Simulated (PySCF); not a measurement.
**Vertical ionisation of several complexes**

Computed with PySCF 2.14.0, PBE0, def2-SVP on the ligands and scalar-relativistic core potentials on the metal (def2; Stuttgart 1997 for actinides; CRENBL for Ra), no spin-orbit coupling, vacuum. One electron is taken off at the relaxed geometry; the lower of the one or two spin states computed is given. Charges are Mulliken's.

```tsv
compound	state	point group	M–first ligand (Å)	ionisation energy (eV)	−ε(HOMO) (eV)	state after	change of charge on M (e)	spin on M after (e)
BiCl3(H2O)	singlet	Cs	2.486	10.36	8.37	doublet	0.15	0.05
PbH2	singlet	C2v	1.854	8.99	6.67	doublet	0.59	0.46
Ra(NC)2	singlet	C2v	2.573	8.99	7.18	doublet	0.28	0.00
YO(OH)	singlet	Cs	1.824	8.44	6.26	doublet	0.56	0.04
LuSF	singlet	Cs	2.270	8.14	5.96	doublet	0.54	0.03
```

Q: What follows for compound Tl(CH3)3, state singlet, point group C1, M–first ligand (Å) 2.230?

A: ionisation energy (eV): 8.59, −ε(HOMO) (eV): 6.71, state after: doublet, change of charge on M (e): 0.11, spin on M after (e): 0.16.

One start shape was tried for each compound. Distances are means of the shortest metal–ligand contacts. Open shells may have lower solutions than those found. Not shown here to be minima: Tl(CH3)3, Ra(NC)2. Ligands: NC cyanide bound by N. Where the spin on M lies well between 0 and 1 the hole is shared, which such functionals overdo.

Time and hardware: 19 timed runs behind this (inputs of 3 to 13 atoms) took 0.4 s to 2.5 min of wall time each (median 15 s), on 2 threads of various AMD EPYC, Arm Neoverse and Intel Xeon processors. The hosts were shared with other jobs, which can slow a run.
